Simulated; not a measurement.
`COB(O)S` + H₂ → `COBS` + H₂O  (hydrogenolysis of a B–O bond)

Program: an electronic-structure code. Geometries: PBE0-D4/def2-TZVP. ΔE: electronic, gas phase. CCSD(T)/CBS adds triple-zeta CCSD(T) − MP2 to the extrapolated MP2 energy (def2 sets, frozen cores). This one scheme is used for every species. DFT in def2-TZVPP. B3LYP here is the variant with VWN-RPA as its local correlation; programs differ in this. One conformer a species, not always the lowest.

Is it downhill or uphill in electronic energy at CCSD(T)/CBS, and by how much? (Best estimate.)

Computed: Uphill: ΔE = +96.6 kJ/mol.

What do these levels give: PBE0-D4, B3LYP-D4, ωB97X-V, ωB97M-V, B2PLYP, r2SCAN, MP2/def2-TZVPP, CCSD(T)/def2-TZVPP, MP2/def2-QZVPP, HF/CBS(def2), MP2/CBS(def2), CCSD/CBS(def2)? (An estimate is asked.)

Computed: PBE0-D4 97.9, B3LYP-D4 100.8, ωB97X-V 100.6, ωB97M-V 102.3, B2PLYP 97.4, r2SCAN 105.7, MP2/def2-TZVPP 103.2, CCSD(T)/def2-TZVPP 99.0, MP2/def2-QZVPP 101.4, HF/CBS(def2) 91.1, MP2/CBS(def2) 100.7, CCSD/CBS(def2) 93.9 kJ/mol.

Largest T1 diagnostic among the species: 0.013.

The D4 term adds +7.6 kJ/mol with B3LYP and +4.0 kJ/mol with PBE0; it sums over pairs of atoms, weighted by their polarisabilities, and B3LYP, whose exchange is more repulsive, gets the larger term. In def2-TZVPP, CCSD(T) changes the Hartree–Fock value by +6.8 kJ/mol (the triples alone add +2.6 kJ/mol) and MP2 changes it by +11.0 kJ/mol.

Wall times of runs on species here (2 to 9 atoms): B97M-V/def2-TZVPP single point (3 runs), 0.15 to 10 s each; MP2/def2-QZVPP single point, 24 s. They ran on 2 threads (processor not recorded). The program was a development build.
